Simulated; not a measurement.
Reactions of C3H6O3, SMILES `O=C(O)CCO`.

Gas-phase electronic energies from the program, PBE0-D4/def2-TZVP geometries. CCSD(T)/CBS adds triple-zeta CCSD(T) − MP2 to the extrapolated MP2 energy (def2 sets, frozen cores). This one scheme is used for every species. DFT in def2-TZVPP. B3LYP here is the variant with VWN-RPA as its local correlation; programs differ in this. Elements past krypton have def2 core potentials. For As, Ga, Te outer-core shells are correlated without core-valence functions, which leaves a few kJ/mol of doubt a bond. Scalar relativity is left out up to krypton. Each species was taken in one conformer, which may not be the lowest. Close contacts that the SMILES don't draw, and that count in the energies: Ga···O 2.50 Å in `O=C(O)[CH2][GaH2]`.

```json
{"reaction": "`O=C(O)CCO` → `COCC(=O)O`", "ωB97X-V (kJ/mol)": "52", "B3LYP-D4 (kJ/mol)": "49", "CCSD(T)/CBS(def2) (kJ/mol)": "58"}
{"reaction": "`O=C(O)CCO` + `[GaH3]` → `O=C(O)[CH2][GaH2]` + CH₃OH", "ωB97X-V (kJ/mol)": "-26", "B3LYP-D4 (kJ/mol)": "-31", "CCSD(T)/CBS(def2) (kJ/mol)": "-36"}
{"reaction": "`O=C(O)CCO` → dimethyl carbonate", "ωB97X-V (kJ/mol)": "21", "B3LYP-D4 (kJ/mol)": "20", "CCSD(T)/CBS(def2) (kJ/mol)": "32"}
{"reaction": "`O=C(O)CCO` → `O=CCOCO`", "ωB97X-V (kJ/mol)": "129", "B3LYP-D4 (kJ/mol)": "125", "CCSD(T)/CBS(def2) (kJ/mol)": "130"}
{"reaction": "`O=C(O)CCO` + `N[AsH2]` → `N[AsH]CO` + acetic acid", "ωB97X-V (kJ/mol)": "-4", "B3LYP-D4 (kJ/mol)": "-9", "CCSD(T)/CBS(def2) (kJ/mol)": "-7"}
{"reaction": "`O=C(O)CCO` → `C1OCOCO1`", "ωB97X-V (kJ/mol)": "137", "B3LYP-D4 (kJ/mol)": "153", "CCSD(T)/CBS(def2) (kJ/mol)": "148"}
{"reaction": "`O=C(O)CCO` + H₂Te → `O=C(O)[TeH]` + ethanol", "ωB97X-V (kJ/mol)": "17", "B3LYP-D4 (kJ/mol)": "4", "CCSD(T)/CBS(def2) (kJ/mol)": "10"}
{"reaction": "`O=C(O)CCO` → `COCOC=O`", "ωB97X-V (kJ/mol)": "84", "B3LYP-D4 (kJ/mol)": "80", "CCSD(T)/CBS(def2) (kJ/mol)": "92"}
{"reaction": "`O=C(O)CCO` + H₂ → `CCC(=O)O` + H₂O", "ωB97X-V (kJ/mol)": "-102", "B3LYP-D4 (kJ/mol)": "-103", "CCSD(T)/CBS(def2) (kJ/mol)": "-110"}
{"reaction": "`O=C(O)CCO` + `CCCCCC` → `CCCCCCCO` + acetic acid", "ωB97X-V (kJ/mol)": "-1", "B3LYP-D4 (kJ/mol)": "-1", "CCSD(T)/CBS(def2) (kJ/mol)": "-2"}
```

Largest T1 diagnostic: 0.015, for `O=C(O)[TeH]`.

Wall times of runs on species here (2 to 24 atoms): PBE0-D4/def2-TZVPP single point (20 runs), 0.05 to 9 s each on 2 to 4 threads, plus one NVIDIA H100 GPU for 2 of the runs; wB97X-V/def2-TZVPP single point (20 runs), 0.15 to 11 s each on 2 to 4 threads, plus one NVIDIA H100 GPU for 2 of the runs; PBE0-D4/def2-TZVP relaxation (20 runs), 0.15 to 61 s each on 2 to 4 threads, plus one NVIDIA H100 GPU for 3 of the runs; PBE0-D4/def2-TZVP vibrational analysis (14 runs), 0.15 s to 3.2 min each on 2 to 4 threads. They ran on various AMD EPYC, Arm Neoverse and Intel Xeon processors (where recorded). Some hosts and some GPUs were shared, so the times are rough. The program was a development build.
